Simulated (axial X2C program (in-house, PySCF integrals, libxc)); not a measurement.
**Potential curves of FlH⁻, spin-free**

Computed with an in-house relativistic program for diatomic molecules. Spin-free means the one-electron spin-free X2C Hamiltonian. Basis: Fl dyall-av2z [13s15p12d7f], H dyall-av2z [6s2p] (cores contracted in-house); Gaussian nuclei, density fitting, unrestricted open shells. Masses: Fl 289 u (mass number), H 1.008 u.

State: M_S = 1, Λ = 0 (beyond evenly filled blocks: π+α, π-α). Energies in kJ/mol from the lowest point of each curve. Fits are polynomials in 1 − R0/R over 0.85 to 1.23 times the lowest point R0.

| R (Å) | HF | BLYP | BP86 | PBE0 |
| --- | --- | --- | --- | --- |
| 1.8214 | 15.25 | 16.87 | 14.48 | 11.87 |
| 1.9015 | 5.13 | 5.95 | 4.60 | 3.10 |
| 2.0158 | 0.00 | 0.00 | 0.00 | 0.00 |
| 2.1085 | 1.35 | 1.02 | 2.01 | 3.15 |
| 2.1780 | 4.56 | 4.17 | 5.86 | 7.80 |
| 2.2475 | 9.07 | 8.82 | 11.16 | 13.85 |
| 2.3170 | 14.47 | 14.57 | 17.52 | 20.92 |
| 2.3981 | 21.49 | 22.24 | 25.84 | 30.02 |
| 2.4792 | 28.86 | 30.58 | 34.78 | 39.67 |
| 2.5835 | 38.35 | 41.79 | 46.69 | 52.42 |
| 2.7109 | 49.36 | 55.61 | 61.25 | 67.88 |
| 2.8963 | 63.38 | 74.89 | 81.44 | 89.10 |

Occupations by symmetry block were frozen at the best pattern of an incomplete PBE0 search. Other states lie close and PBE0, whose exact exchange favours high spin, may order them wrongly; the determinant shown need not be the ground state. The nearest other spin-free determinant of the search, M_S = 0, Λ = 2, lies 0.54 eV up at the distance of the search. The highest occupied level of some functionals is positive through self-interaction error; at Hartree–Fock it is bound. The determinant is spin-polarised beyond a pure state at some levels (its spin-free form has ⟨S²⟩ too high), which makes Re and μ there less reliable. Spin–orbit coupling changes these values markedly for this molecule (Re by over 0.02 Å or De by over 0.25 eV), so the spin-free numbers are a model.

Problem. What are Re and ωe at the HF level?

Solution. At HF, spin-free: Re = 2.031 Å, ωe ≈ 1210 cm⁻¹; Be follows as 4.07 cm⁻¹.

Problem. Fit the BLYP curve near its minimum: give the equilibrium distance and the harmonic wavenumber.

Solution. At BLYP, spin-free: Re = 2.039 Å, ωe ≈ 1230 cm⁻¹; Be follows as 4.04 cm⁻¹.

Problem. What are Re and ωe at the BP86 level?

Solution. At BP86, spin-free: Re = 2.019 Å, ωe ≈ 1260 cm⁻¹; Be follows as 4.12 cm⁻¹.

Problem. Fit the PBE0 curve near its minimum: give the equilibrium distance and the harmonic wavenumber.

Solution. At PBE0, spin-free: Re = 1.998 Å, ωe ≈ 1310 cm⁻¹; Be follows as 4.21 cm⁻¹.

Cost: 4 timed runs behind this (inputs of 2 atoms) needed 4.8 to 9.4 s of wall time each, on one thread of Arm Neoverse N1. The hosts were shared with other jobs.
